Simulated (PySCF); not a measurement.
**Level dependence for SMILES [CH3][GeH]([CH3])[CH3], C$_{3}$H$_{10}$Ge**

Cartesian coordinates in Å; atom numbers follow the order of the lines, from 1:
```xyz
14

C    -0.0327    1.7426   -0.6275
Ge    0.1314    0.1406    0.4831
C     1.5155   -1.0340   -0.2462
C    -1.5796   -0.8061    0.5401
H     0.9058    2.3165   -0.6277
H    -0.2668    1.4638   -1.6663
H    -0.8363    2.3958   -0.2563
H     0.5292    0.5588    1.9203
H     1.6184   -1.9435    0.3641
H     1.2591   -1.3344   -1.2736
H     2.4893   -0.5226   -0.2692
H    -1.8785   -1.1147   -0.4733
H    -2.3702   -0.1614    0.9517
H    -1.5072   -1.7071    1.1674
```

Two-component X2C with spin–orbit coupling, PySCF, PBE0-D3(BJ)/def2-SVP geometry. At PBE/pcSseg-1 (x2c-TZVPall-2c with free s on Ge), spin–orbit X2C: σ(Ge, atom 2), ppm = 1532; σ(C1), ppm = 181.2; Vzz(Ge, atom 2), au = 0.120.

How do these values move with PBE0/pcJ-2 (dyall-v3z on Ge), spin–orbit X2C; B3LYP/pcJ-1 (dyall-v2z on Ge), spin–orbit X2C; BHandHLYP/pcJ-1 (dyall-v2z on Ge), spin–orbit X2C; KT2/pcJ-1 (dyall-v2z on Ge), spin–orbit X2C; PBE/pcJ-1 (dyall-v2z on Ge), spin–orbit X2C?

## Answers


```tsv
level	σ(Ge, atom 2), ppm	σ(C1), ppm	Vzz(Ge, atom 2), au	basis functions
PBE0/pcJ-2 (dyall-v3z on Ge), spin–orbit X2C	1582	187.1	0.103	521
B3LYP/pcJ-1 (dyall-v2z on Ge), spin–orbit X2C	1567	182.0	0.105	264
BHandHLYP/pcJ-1 (dyall-v2z on Ge), spin–orbit X2C	1646	188.1	0.135	264
KT2/pcJ-1 (dyall-v2z on Ge), spin–orbit X2C	1608	188.9	0.050	264
PBE/pcJ-1 (dyall-v2z on Ge), spin–orbit X2C	1539	182.1	0.053	264
```

σ(Ge, atom 2), ppm: from 1532 (PBE/pcSseg-1 (x2c-TZVPall-2c with free s on Ge), spin–orbit X2C) to 1646 (BHandHLYP/pcJ-1 (dyall-v2z on Ge), spin–orbit X2C). σ(C1), ppm: from 181.2 (PBE/pcSseg-1 (x2c-TZVPall-2c with free s on Ge), spin–orbit X2C) to 188.9 (KT2/pcJ-1 (dyall-v2z on Ge), spin–orbit X2C). Vzz(Ge, atom 2), au: from 0.050 (KT2/pcJ-1 (dyall-v2z on Ge), spin–orbit X2C) to 0.135 (BHandHLYP/pcJ-1 (dyall-v2z on Ge), spin–orbit X2C).

Timing: 6 timed runs behind this (inputs of 14 atoms) took 30 s to 4 min of wall time each (median 92 s), on 1 to 2 threads of Arm Neoverse V1 or Intel Xeon Platinum 8488C. Of these: KT2/pcJ-1 Ge:dyall-v2z NMR shielding, 56 s on one thread; PBE/pcJ-1 Ge:dyall-v2z NMR shielding, 57 s on one thread; B3LYP/pcJ-1 Ge:dyall-v2z NMR shielding, 2.1 min on one thread; BHandHLYP/pcJ-1 Ge:dyall-v2z NMR shielding, 2.5 min on one thread; PBE0/pcJ-2 Ge:dyall-v3z NMR shielding, 4 min on 2 threads. Each time covers all that its run computed. The hosts were shared with other jobs, which can slow a run.
